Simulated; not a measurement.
Question: The mean radii <r> (bohr) of the occupied orbitals of an atom or ion are listed with their occupations. All-electron calculation, scalar-relativistic Kohn-Sham, r2SCAN, spin-unpolarised, spherical densities, finite nucleus; meta-GGA in the generalised Kohn-Sham scheme; Fermi nuclear charge, rms radius of each element as measured or else 0.836 A^(1/3) + 0.57 fm. Program: a radial shooting solver on a logarithmic mesh with Libxc functionals.

| orbital | occ. | <r> |
|---|---|---|
| 1s | 2 | 0.01529 |
| 2s | 2 | 0.06429 |
| 2p | 6 | 0.05882 |
| 3s | 2 | 0.1657 |
| 3p | 6 | 0.1683 |
| 3d | 10 | 0.1528 |
| 4s | 2 | 0.3626 |
| 4p | 6 | 0.3870 |
| 4d | 10 | 0.4042 |
| 4f | 14 | 0.4114 |
| 5s | 2 | 0.7582 |
| 5p | 6 | 0.8352 |
| 5d | 1 | 0.9492 |
| 6s | 2 | 1.407 |

Name the element and its charge.

Answer: Z = 85, astatine, charge +14: At14+ in [Xe] 4f14 5d1 6s2. The 1s radius gives Z: for a bare nucleus <r> = (2 gamma + 1)/(2Z) with gamma = sqrt(1 - (Z/c)^2), 0.01511 bohr for Z = 85, and screening makes it slightly larger (0.01529 here). The occupations add up to 71, and the charge is Z minus that.

Run time: the run behind this took 0.12 s of wall time on one thread (processor not recorded).
